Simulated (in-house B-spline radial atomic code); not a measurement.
Spin-orbit splittings of orbital energies (j = l + 1/2 less j = l - 1/2) and ratios of mean radii (lower j over upper j) along the 54-electron series, configuration [Kr] 4d10 4f8. Computed with a radial B-spline atomic code at the basis-set limit: Dirac-Hartree-Fock, average of the configuration, finite nuclei.

For ions that NIST doesn't list, the configuration is carried over from the isoelectronic series.

| ion | Z | splitting of 3d (eV) | radius ratio of 3d | splitting of 4p (eV) | radius ratio of 4p | splitting of 4d (eV) | radius ratio of 4d |
| --- | --- | --- | --- | --- | --- | --- | --- |
| Es45+ | 99 | 256.02 | 0.95579 | 393.26 | 0.89459 | 73.495 | 0.97011 |
| Fm46+ | 100 | 268.39 | 0.95485 | 417.18 | 0.89202 | 77.529 | 0.96954 |
| Md47+ | 101 | 281.21 | 0.9539 | 442.4 | 0.88938 | 81.728 | 0.96896 |
| No48+ | 102 | 294.51 | 0.95294 | 468.97 | 0.88667 | 86.099 | 0.96837 |
| Lr49+ | 103 | 308.28 | 0.95197 | 496.96 | 0.88389 | 90.645 | 0.96777 |
| Rf50+ | 104 | 322.54 | 0.95099 | 526.48 | 0.88104 | 95.372 | 0.96717 |
| Db51+ | 105 | 337.31 | 0.94999 | 557.59 | 0.87811 | 100.28 | 0.96656 |
| Sg52+ | 106 | ? | ? | ? | ? | ? | ? |
| Bh53+ | 107 | ? | ? | ? | ? | ? | ? |
| Hs54+ | 108 | 384.76 | 0.94694 | 661.41 | 0.86883 | 116.18 | 0.96466 |
| Mt55+ | 109 | 401.68 | 0.9459 | 699.81 | 0.86557 | 121.89 | 0.96402 |
| Ds56+ | 110 | 419.16 | 0.94485 | 740.32 | 0.86222 | 127.81 | 0.96336 |
| Rg57+ | 111 | 437.22 | 0.94378 | 783.08 | 0.85876 | 133.94 | 0.9627 |
| Cn58+ | 112 | ? | ? | ? | ? | ? | ? |
| Fl60+ | 114 | 495.03 | 0.94053 | 926.02 | 0.8478 | 153.7 | 0.96066 |
| Mc61+ | 115 | 515.56 | 0.93942 | 979.1 | 0.84393 | 160.75 | 0.95996 |
| Lv62+ | 116 | 536.74 | 0.93829 | 1035.14 | 0.83994 | 168.05 | 0.95925 |
| Ts63+ | 117 | 558.58 | 0.93716 | 1094.38 | 0.83583 | 175.6 | 0.95854 |
| Og64+ | 118 | 581.1 | 0.93602 | 1157.01 | 0.83159 | 183.41 | 0.95781 |

**Question.** Fill in the row of Sg52+.

**Answer.** splitting of 3d (eV): 352.59; radius ratio of 3d: 0.94899; splitting of 4p (eV): 590.38; radius ratio of 4p: 0.8751; splitting of 4d (eV): 105.39; radius ratio of 4d: 0.96593.

**Question.** Fill in the row of Bh53+.

**Answer.** splitting of 3d (eV): 368.41; radius ratio of 3d: 0.94797; splitting of 4p (eV): 624.95; radius ratio of 4p: 0.87201; splitting of 4d (eV): 110.69; radius ratio of 4d: 0.9653.

**Question.** Fill in the row of Cn58+.

**Answer.** splitting of 3d (eV): 455.88; radius ratio of 3d: 0.94271; splitting of 4p (eV): 828.18; radius ratio of 4p: 0.85522; splitting of 4d (eV): 140.3; radius ratio of 4d: 0.96203.

**Question.** With what power of Z does the column «splitting of 4d (eV)» change over this range?

**Answer.** A fit of the logarithm of its size against log Z from Z = 99 to 118 has slope 5.21. An unscreened hydrogenic electron would give 4 at low Z; screening makes the apparent power larger near the neutral end, and relativity raises it again at high Z.

Run times: 19 timed runs behind this took 0.53 to 1.5 s of wall time each (median 0.83 s), on one thread (processor not recorded).
